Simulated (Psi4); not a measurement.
## MP2, SCS-MP2 and SOS-MP2 from spin components

System: boroxine (H$_{3}$B$_{3}$O$_{3}$), singlet, geometry from GFN2-xTB. Level: MP2/def2-SVP (Psi4). Sums are taken with unrounded values, so a last digit can differ.

Input for Psi4:
```
memory 2 GB

molecule {
0 1
  B    -0.62995984    1.18044110    0.24926454
  O    -1.34098568    0.02127528    0.22114647
  B    -0.71277475   -1.15913808   -0.02782965
  O     0.62913932   -1.17890358   -0.24893988
  B     1.34273459   -0.02130303   -0.22143489
  O     0.71184636    1.15762830    0.02779340
  H    -1.17144101    2.19508773    0.46351956
  H    -1.32543937   -2.15547372   -0.05175059
  H     2.49688038   -0.03961402   -0.41176897
}

set basis def2-svp
set freeze_core true

energy('mp2')
print_variables()
```

It gave an SCF energy of -300.466683 Eh, a same-spin correlation energy of -0.200581 Eh and an opposite-spin one of -0.565143 Eh.

Q: Work out the MP2, SCS-MP2 (6/5 and 1/3) and SOS-MP2 (1.3 and 0) correlation and total energies.

A: MP2: -0.565143 + (-0.200581) = -0.765724 Eh, total -301.232407 Eh, as the program printed. SCS-MP2: 1.2 × (-0.565143) + (-0.200581)/3 = -0.745031 Eh, total -301.211714 Eh. SOS-MP2: 1.3 × (-0.565143) = -0.734685 Eh, total -301.201368 Eh. Opposite spins carry 74 % of the MP2 correlation; same-spin pairs are already kept apart by exchange.
